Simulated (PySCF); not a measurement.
C₂H₆BClO. Atoms are numbered in the order given.

```xyz
11

B     -0.0867     0.0695     0.1798
Cl     1.0091     1.4826     0.1117
C     -1.1124    -0.0174     1.3685
H     -1.7347    -0.9241     1.3849
H     -1.7841     0.8574     1.3324
H     -0.5772     0.0544     2.3299
O      0.0698    -0.8083    -0.8245
C     -0.6606    -1.9996    -1.0275
H     -1.3246    -1.8783    -1.8984
H      0.0478    -2.8139    -1.2430
H     -1.2688    -2.2788    -0.1532
```
Charge 0, spin multiplicity 1.

Geometry optimised at B3LYP-D3(BJ)/def2-SVP. This is a generated structure with no PubChem entry under its InChIKey; it may be hypothetical. The values are those of a single conformer.

All values below come from PBE/def2-TZVP (PySCF).

ESP charges are fitted to the potential on shells at 1.4 to 2.0 van der Waals radii. Atomic charges (e):

```csv
atom,ESP fit,Löwdin,Mulliken,IAO,meta-Löwdin
B1,0.51,?,0.18,0.32,0.27
Cl2,-0.23,0.53,-0.18,-0.12,-0.12
C3,-0.53,?,-0.44,-0.61,-0.49
H4,0.14,0.14,0.11,0.15,0.12
H5,0.13,0.16,0.15,0.18,0.15
H6,0.13,0.16,0.15,0.18,0.15
O7,-0.34,?,-0.15,-0.33,-0.31
C8,-0.08,-0.31,-0.20,-0.21,-0.13
H9,0.10,0.12,0.13,0.16,0.13
H10,0.10,0.12,0.14,0.16,0.13
H11,0.07,0.11,0.10,0.13,0.11
```

Complete the blanks. (An estimate is asked for; the answer gives what the named calculation found.)


- B1, Löwdin: -1.11
- C3, Löwdin: -0.29
- O7, Löwdin: 0.38

Computed Mayer and Wiberg (Löwdin basis) orders of the bonds:
| bond | Mayer | Wiberg |
|---|---|---|
| B1–Cl2 | 1.26 | 2.05 |
| B1–C3 | 1.04 | 1.35 |
| C3–H4 | 0.95 | 0.86 |
| C3–H5 | 0.94 | 0.85 |
| C3–H6 | 0.94 | 0.85 |
| B1–O7 | 1.40 | 1.94 |
| O7–C8 | 0.93 | 1.40 |
| C8–H9 | 0.96 | 0.93 |
| C8–H10 | 0.97 | 0.93 |
| C8–H11 | 0.96 | 0.92 |
